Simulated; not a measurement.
Total energies of Cu(NH3)(NCS) (CH₃CuN₂S) from the program at PBE0-D4/def2-TZVP, gas phase (1 Eh = 27.2114 eV = 2625.5 kJ/mol). The reference geometry is relaxed at PBE-D4/def2-SVP.

```xyz
8

Cu   -0.047   -0.036    0.019
N    -1.487   -1.171    0.601
H    -1.374   -1.480    1.579
H    -1.567   -2.028    0.033
H    -2.404   -0.702    0.549
N     1.290    1.018   -0.521
C     2.191    1.726   -0.885
S     3.398    2.673   -1.373
```

```
                 state                    geometry  energy (Eh)
      charge 0 singlet                   reference  -2187.72065
      charge 1 doublet                   reference  -2187.43840
      charge 1 doublet  relaxed at PBE-D4/def2-SVP  -2187.43864
free Cu atom (doublet)                           –  -1640.24417
 free N atom (quartet)                           –    -54.54382
 free H atom (doublet)                           –     -0.50104
 free C atom (triplet)                           –    -37.80537
 free S atom (triplet)                           –   -397.97371
```

Task: Work out the vertical ionisation energy to the doublet.

Result: E(charge 1 doublet) − E(charge 0 singlet) = -2187.43840 − (-2187.72065) = 0.28225 Eh = 7.68 eV. For comparison, −ε of the highest occupied level is 5.62 eV at this level, 2.06 eV less.

Task: How much does the charge 1 doublet relax, and what is the adiabatic ionisation energy?

Result: Relaxation: -2187.43840 − (-2187.43864) = 0.00024 Eh = 0.01 eV. Adiabatic ionisation energy: 0.28201 Eh = 7.67 eV, without zero-point energy. 

Task: What is the binding energy per atom against free atoms?

Result: Atoms: 1 × (-1640.24417) + 2 × (-54.54382) + 3 × (-0.50104) + 1 × (-37.80537) + 1 × (-397.97371) = -2186.61401 Eh. Binding: -2186.61401 − (-2187.72065) = 1.10664 Eh = 30.11 eV, or 3.76 eV for each of 8 atoms (no zero-point energy, no counterpoise term).

Run times: 3 timed runs behind this (PBE0-D4/def2-TZVP single point; inputs of 8 atoms) took 7 to 40 s of wall time each, on 2 threads of AMD EPYC 7R13. Launch command: `dft run in.yaml --threads 2 --pin off --events-out ev --progress --plain --max-ram 32768MiB --backend cpu`. The hosts were shared, and the program was a development build.
